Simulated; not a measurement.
A nudged elastic band was laid between two geometries of BH4N + CH4O (12 atoms, charge 0, multiplicity 1).

These are results of RKS B3LYP/6-31G* in the program, not measurements.

```yaml
movable_images: 1
climbing_image: yes
spring: 5.0 eV/Å²
optimiser: quadratic models (default)
start_path: through a guess of the saddle point
force_threshold: 0.05 eV/Å
iteration_limit: 60
end_points: relaxed
```

Initial state:

```xyz
12
Properties=species:S:1:pos:R:3
B 0.201 -0.635 0.286
N 0.115 -0.424 1.668
H -0.745 -0.528 2.192
H 0.928 -0.295 2.257
H 1.271 -0.580 -0.240
H -0.805 -0.853 -0.322
O -0.225 2.590 0.649
C -1.602 2.855 0.450
H -2.112 2.058 -0.113
H -2.146 3.013 1.396
H -1.671 3.778 -0.134
H -0.149 1.738 1.109
```

Final state:

```xyz
12
Properties=species:S:1:pos:R:3
B -0.058 0.494 0.147
N 0.144 0.131 1.840
H -0.707 0.293 2.381
H 0.423 -0.841 1.972
H 1.019 0.155 -0.293
H -0.999 -0.220 -0.151
O -0.266 1.900 0.068
C -1.568 2.402 0.220
H -2.300 1.839 -0.379
H -1.917 2.379 1.271
H -1.583 3.451 -0.102
H 0.875 0.732 2.221
```

Task: Which bonds break or form, and what moves?

Result: Bonds broken: O7–H12. Bonds formed: B1–O7, N2–H12. BH4N + CH4O becomes CH8BNO.

Task: Give the energies along the band, and the barrier.

Result: The forces met the threshold. The highest image is number 1 of 0 to 2, 47.1 kJ/mol above the first end and 99.3 kJ/mol above the last; the last end lies 52.1 kJ/mol below the first. Another band between the same ends (7 images) ends at a top of the same energy, where a vibrational analysis finds 1 clearly imaginary mode. So few images can step over the top or miss a turn of the path. The orbitals stay closed-shell, which can raise the energy where a bond breaks towards radicals; this wasn't checked here.

```csv
image,path coordinate (Å),energy (kJ/mol),O7–H12 (Å),B1–O7 (Å),N2–H12 (Å)
0,0.00,0.0,0.97,3.27,2.25
1,2.52,47.1,1.18,1.63,1.37
2,5.17,-52.1,2.70,1.42,1.02
```

Task: What is the geometry of the highest image?

Result: 
```xyz
12
Properties=species:S:1:pos:R:3
B 0.053 0.334 0.288
N 0.011 -0.120 1.795
H -0.702 -0.795 2.054
H 0.895 -0.382 2.223
H 1.147 0.309 -0.207
H -0.868 -0.099 -0.358
O -0.282 1.855 0.754
C -1.490 2.474 0.316
H -2.348 1.793 0.399
H -1.665 3.368 0.923
H -1.376 2.768 -0.731
H -0.313 1.210 1.740
```

The band took 23 iterations and about 70 core-seconds.

The run took 71 s on 1 thread of AMD EPYC 7R43 64-Core Processor (Zen 3) (shared host), peak memory 0.15 GiB.
